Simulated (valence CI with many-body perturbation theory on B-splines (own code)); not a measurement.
## E1 line list for Og37+

Method: valence CI with perturbative core correlation (CI+MBPT): three valence electrons over a frozen Dirac-Fock core [Xe] 4f14 5d10, radial functions for each j: 7 s, 7 p, 7 d, 7 f, 4 g, 2 h, with the one-electron correlation potential Σ1, the two-electron term Σ2, the three-electron term Σ3, Breit, model QED; selected CI, second order for the rest, scaled by the run's own slope (own B-spline code, finite nucleus).

No measured spectrum was set against this ion. As an estimate, large intervals hold to a few tenths of a per cent, small ones and those within an open d or f shell to about a per cent. Excitations out of the core, of the other parity, are not computed and may begin above about 184 eV (a cautious bound); beyond it only levels of the ground parity were kept, without lifetimes. The start configuration was taken from a lighter ion of the sequence.

Lines 51 to 100 of 590 in falling wavelength, among levels below 183.92 eV, chosen from the strongest by gf and those to the six lowest levels. Wavelengths and rates use the calculated energies. Electric multipoles are in the length gauge, E1 and E2 with the static RPA response of the core. Weak lines are less certain than strong ones. Lines between different terms over intervals too small for the method are left out, as are lines whose strength nearly cancels. Branching is blank where the lifetime is uncertain.

Levels are named by their leading jj configuration (3d3/2^4 stands for four electrons in 3d with j = 3/2), which in mixed levels can hold well under half, so a name can repeat and another be missing. Letters in brackets count levels of one name in rising energy.

```tsv
λ vac (nm)	Upper	Lower	A (s⁻¹)	log gf	Branch %
27.75	(5f5/2 5f7/2 6s) J=5/2 [b]	(5f5/2^3) J=3/2	1.22e+03	-7.07	0.0
27.52	(5f5/2 5f7/2 6p1/2) J=5/2 [a]	(5f7/2^2 6s) J=7/2	5.00e+07	-2.47	0.2
27.30	(5f5/2^2 6p1/2) J=9/2	(5f5/2 5f7/2 6s) J=9/2 [a]	3.40e+07	-2.42	0.2
27.21	(5f5/2^2 6p1/2) J=3/2	(5f5/2 5f7/2 6s) J=5/2 [b]	3.83e+07	-2.77	0.2
27.18	(5f5/2 5f7/2 6s) J=9/2 [b]	(5f5/2^3) J=9/2	1.18e+06	-3.88	58.0
27.14	(5f5/2 5f7/2 6p1/2) J=1/2	(5f7/2^2 6s) J=3/2	6.79e+07	-2.82	0.3
27.14	(5f7/2^2 6s) J=11/2	(5f5/2^2 5f7/2) J=9/2 [a]	1.87e+04	-5.61	0.4
27.06	(5f7/2^2 6s) J=7/2	(5f5/2^2 5f7/2) J=9/2 [a]	1.38e+06	-3.92	34.9
27.01	(5f7/2^2 6s) J=13/2	(5f5/2^2 5f7/2) J=11/2 [a]	6.17e+03	-6.03	0.3
26.98	(5f5/2 5f7/2 6p1/2) J=5/2 [b]	(5f7/2^2 6s) J=3/2	2.31e+07	-2.82	0.1
26.97	(5f5/2 5f7/2 6p1/2) J=9/2 [b]	(5f7/2^2 6s) J=7/2	1.46e+07	-2.80	0.1
26.77	(5f7/2^2 6s) J=9/2	(5f5/2^2 5f7/2) J=11/2 [a]	3.19e+04	-5.47	1.8
26.76	(5f5/2 5f7/2 6s) J=7/2 [b]	(5f5/2^3) J=9/2	1.62e+06	-3.86	51.5
26.71	(5f5/2 5f7/2 6s) J=3/2 [b]	(5f5/2^3) J=3/2	2.03e+06	-4.06	29.0
26.64	(5f7/2^2 6s) J=5/2	(5f5/2^2 5f7/2) J=5/2 [a]	6.98e+05	-4.35	16.7
26.59	(5f5/2^2 6p1/2) J=7/2	(5f5/2 5f7/2 6s) J=9/2 [b]	4.95e+07	-2.38	0.2
26.55	(5f5/2 5f7/2 6p1/2) J=7/2 [b]	(5f7/2^2 6s) J=7/2	2.53e+07	-2.67	0.1
26.52	(5f5/2^2 6p1/2) J=5/2	(5f5/2 5f7/2 6s) J=5/2 [a]	4.44e+07	-2.55	0.2
26.02	(5f5/2 5f7/2 6s) J=1/2	(5f5/2^3) J=3/2	1.27e+06	-4.59	17.5
25.98	(5f7/2^2 6s) J=11/2	(5f5/2^2 5f7/2) J=11/2 [a]	3.31e+05	-4.40	7.1
25.98	(5f7/2^2 6s) J=3/2	(5f5/2^2 5f7/2) J=5/2 [a]	6.14e+05	-4.60	8.2
25.86	(5f5/2^2 6p1/2) J=1/2	(5f5/2 5f7/2 6s) J=1/2	1.64e+08	-2.48	0.7
25.73	(5f5/2 6p1/2^2) J=5/2	(5f7/2 6s 6p1/2) J=7/2 [b]	3.67e+07	-2.66	
25.72	(5f5/2^2 6p1/2) J=7/2	(5f5/2 5f7/2 6s) J=9/2 [a]	4.05e+07	-2.49	0.2
25.70	(5f5/2 6p1/2^2) J=5/2	(5f7/2 6s 6p1/2) J=5/2	5.42e+07	-2.49	
25.65	(5f5/2 5f7/2 6p1/2) J=13/2	(5f7/2^2 6s) J=11/2	1.55e+07	-2.67	0.1
25.65	(5f5/2^2 6p1/2) J=3/2	(5f5/2 5f7/2 6s) J=5/2 [a]	8.32e+07	-2.48	0.4
25.26	(5f5/2 5f7/2 6s) J=11/2 [b]	(5f5/2^3) J=9/2	1.39e+05	-4.80	6.6
25.13	(5f5/2 5f7/2 6p1/2) J=11/2 [b]	(5f7/2^2 6s) J=11/2	2.02e+07	-2.64	0.1
24.72	(5f5/2 5f7/2 6p1/2) J=13/2	(5f7/2^2 6s) J=13/2	4.58e+07	-2.23	0.2
23.55	(5f5/2 6p1/2^2) J=5/2	(5f7/2 6s 6p1/2) J=7/2 [a]	3.19e+07	-2.80	
23.28	(5f5/2 6s 6p1/2) J=5/2 [a]	(5f5/2 6s^2) J=5/2	8.43e+08	-1.39	91.4
23.22	(5f7/2^2 6s) J=7/2	(5f5/2^3) J=5/2	4.85e+02	-7.50	0.0
22.96	(5f7/2 6s 6p1/2) J=7/2 [a]	(5f7/2 6s^2) J=7/2	6.21e+08	-1.41	83.2
22.75	(5f5/2 5f7/2 6p1/2) J=9/2 [a]	(5f5/2 5f7/2 6s) J=11/2 [b]	2.05e+08	-1.80	0.9
22.71	(5f5/2 5f7/2 6p1/2) J=5/2 [a]	(5f5/2 5f7/2 6s) J=3/2 [b]	4.58e+08	-1.67	2.0
22.41	(5f5/2 5f7/2 6p1/2) J=11/2 [a]	(5f5/2 5f7/2 6s) J=13/2	2.43e+08	-1.66	1.1
22.36	(5f7/2^2 6s) J=5/2	(5f5/2^3) J=5/2	9.46e+03	-6.37	0.2
22.25	(5f5/2 5f7/2 6p1/2) J=7/2 [a]	(5f5/2 5f7/2 6s) J=5/2 [b]	7.03e+08	-1.38	3.1
22.12	(5f5/2 5f7/2 6p1/2) J=3/2 [a]	(5f5/2 5f7/2 6s) J=1/2	1.31e+09	-1.42	5.8
22.00	(5f5/2 5f7/2 6p1/2) J=5/2 [a]	(5f5/2 5f7/2 6s) J=3/2 [a]	5.94e+08	-1.59	2.6
21.89	(5f5/2 5f7/2 6p1/2) J=9/2 [b]	(5f5/2 5f7/2 6s) J=11/2 [b]	5.58e+07	-2.40	0.2
21.89	(5f7/2^2 6s) J=3/2	(5f5/2^3) J=5/2	1.38e+05	-5.40	1.9
21.87	(5f7/2^2 6p1/2) J=7/2	(5f7/2^2 6s) J=5/2	1.99e+07	-2.94	0.1
21.73	(5f5/2 6s 6p1/2) J=7/2	(5f5/2 6s^2) J=5/2	1.07e+10	-0.22	93.4
21.66	(5f5/2 5f7/2 6p1/2) J=1/2	(5f5/2 5f7/2 6s) J=1/2	2.51e+09	-1.45	11.2
21.66	(5f5/2 5f7/2 6p1/2) J=9/2 [a]	(5f5/2 5f7/2 6s) J=7/2 [b]	2.65e+09	-0.73	11.6
21.65	(5f5/2 5f7/2 6p1/2) J=3/2 [a]	(5f5/2 5f7/2 6s) J=3/2 [b]	4.49e+07	-2.90	0.2
21.54	(5f5/2^2 6p1/2) J=9/2	(5f5/2^2 6s) J=9/2	8.51e+09	-0.23	39.6
21.46	(5f7/2 6s 6p1/2) J=9/2	(5f7/2 6s^2) J=7/2	1.09e+10	-0.12	94.0
```

Question: How does gf follow from A for the line at 23.28 nm?

Answer: gf = 1.4992 × (2J+1)_upper × A / σ², with σ = 429628 cm⁻¹ and 2J+1 = 6: gf = 0.0411.

Timing: the run behind this took 1.9 min (wall time) on one thread of Intel Xeon at 2.3 GHz. The host was shared with other jobs, which can slow a run.
